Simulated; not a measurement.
Task: Method: scalar-relativistic Kohn-Sham, SCAN, spin-polarised, spherical densities, finite nucleus; open shells are filled with parallel spins first (spin-orbit coupling, left out, can overturn this in heavy ions); meta-GGA in the generalised Kohn-Sham scheme; Fermi nuclear charge, rms radius of each element as measured or else 0.836 A^(1/3) + 0.57 fm; computed with a radial shooting solver on a logarithmic mesh with Libxc functionals. Each species is in its NIST ground configuration. Rank Hs2+, Sg2+, Bh2+, Db2+ by Delta-SCF ionisation energy (eV), largest first.

Result: Hs2+ 30.023, Bh2+ 28.290, Sg2+ 27.096, Db2+ 25.653.

Cost: 8 timed runs behind this took 0.29 to 0.32 s of wall time each (median 0.3 s), on one thread (processor not recorded).
